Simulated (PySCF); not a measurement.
A species of formula C6H4BrNO2 has this rotational fingerprint, computed with PBE0-D3(BJ)/def2-SVP geometry optimisation, gas phase in PySCF 2.14.0:

- Rotational constants: A = 3989, B = 378.4, C = 345.6 MHz
- Dipole components: |μa| = 3.13 D, |μb| = 0.00 D, |μc| = 0.00 D
- Inertial defect: 0.00 u·Å²
- κ: -0.98

Task: Which candidate fits, each taken in the one conformer that was computed?
A. `O=[N+]([O-])C1=CC=CC=C1Br`
B. `O=[N+]([O-])C1=CC=CC(Br)=C1`
C. `O=[N+]([O-])c1ccc(Br)cc1`

Result: C. It is O=[N+]([O-])c1ccc(Br)cc1, a near-prolate asymmetric top, point group C2v. The candidates at the same level (rigid rotor, commonest isotopes):

| SMILES | A (MHz) | B (MHz) | C (MHz) | μa (D) | μb (D) | μc (D) | Δ (u·Å²) | point group | rotor |
| --- | --- | --- | --- | --- | --- | --- | --- | --- | --- |
| O=[N+]([O-])c1cccc(Br)c1 | 2129 | 484.3 | 394.6 | 2.25 | 3.03 | 0.00 | 0.00 | Cs | asymmetric top |
| O=[N+]([O-])c1ccc(Br)cc1 | 3989 | 378.4 | 345.6 | 3.13 | 0.00 | 0.00 | 0.00 | C2v | near-prolate asymmetric top |
| O=[N+]([O-])c1ccccc1Br | 1264 | 912.0 | 544.9 | 1.85 | 4.17 | 0.04 | -26.63 | C1 | asymmetric top |

`O=[N+]([O-])c1cccc(Br)c1` has A 47 % too low; `O=[N+]([O-])c1ccccc1Br` has B 141 % too high. In the right answer the symmetry axis of this C2v structure is a, so μb and μc vanish by symmetry. No structure here is proved a minimum.

The values belong to the conformer `[O:1]=[N+:2]([O-:3])[c:4]1[cH:5][cH:6][c:7]([Br:8])[cH:9][cH:10]1`: O1–N2–C4–C5 0°.

Timing: 3 timed runs behind this (PBE0-D3(BJ)/def2-SVP geometry optimisation; inputs of 14 atoms) took 2.5 to 4.8 min of wall time each, on one thread of Arm Neoverse V1. The hosts were shared, so the times are rough.
